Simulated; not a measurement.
CrCl tetrapyrazinoporphyrazine (C₂₄H₈ClCrN₁₆). Charge 0, multiplicity 4. Geometry r2SCAN-D4/def2-SVP, basis def2-SVP.

```tsv
run	HOMO (eV)	LUMO (eV)
A	-5.73	-4.46
B	-6.36	-3.95
C	-6.17	-4.28
D	-6.17	-3.97
E	-5.98	-4.48
```

B3LYP takes the VWN-RPA correlation. Single mean-field runs in def2-SVP are fitted with def2-universal-jkfit.

HOMO and LUMO are taken over both spins.

**Question.** The runs used B3LYP, PBE, PBE0, r2SCAN, r2SCANh. Estimate which is which.

**Answer.** A PBE (0 % exact exchange); B PBE0 (25 % exact exchange); C r2SCANh (10 % exact exchange); D B3LYP (20 % exact exchange); E r2SCAN (0 % exact exchange). Exact exchange lowers occupied and raises empty levels; among semilocal functionals meta-GGAs tend to open the gap a little, and such runs are hard to tell apart. The gap grows from 1.27 eV (PBE) to 2.41 eV (PBE0).

Cost: 5 timed runs behind this (inputs of 50 atoms) needed 11 to 17 s of wall time each (median 16 s), on one NVIDIA H100 GPU, with 2 threads of AMD EPYC 7R13. The hosts and some GPUs were shared with other jobs. The program was a development build.
